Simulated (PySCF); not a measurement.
**A survey of ¹⁵N NMR shifts**

PySCF 2.14.0 with density-fitted response routines calculation with GIAO PBE0/pcSseg-1 shieldings and geometry from GFN2-xTB; non-relativistic Hamiltonian, in vacuum, averaged over atoms made equivalent by symmetry, fast rotation or ring inversion, single conformer.

Shieldings were converted by a linear fit to measured shifts: ¹⁵N (scatter 6.3 ppm rms vs CH3NO2, solution or neat liquid). Occasional misses reach two or three times the rms, and more in compound classes unlike the fitted ones.

**Question.** Give the ¹⁵N shifts of `N#C[C@H]([SiH3])CO[SiH3]`.

**Answer.** 
```
                compound       environment  δ (ppm)
N#C[C@H]([SiH3])CO[SiH3]  nitrile nitrogen   -117.1
```

**Question.** Match the shifts 3.1, -102.6, -321.3, -388.0 ppm to `C=N[Si@H]1CC[SiH2]O1`, `CN[SiH2][SiH2]C[SiH3]`, `N#Cc1ccsc1`, `O[Si@@H]1CC=CN1[SiH3]`.

**Answer.** 3.1: C=N[Si@H]1CC[SiH2]O1 (imine nitrogen); -102.6: N#Cc1ccsc1 (nitrile nitrogen); -321.3: O[Si@@H]1CC=CN1[SiH3] (enamine nitrogen); -388.0: CN[SiH2][SiH2]C[SiH3] (nitrogen bonded to C, Si, H).

Cost: 5 timed runs behind this (PBE0/pcSseg-1 NMR shielding; inputs of 10 to 19 atoms) needed 13 to 79 s of wall time each (median 47 s), on one thread of various Arm Neoverse and Intel Xeon processors (where recorded). Some hosts were shared with other jobs.
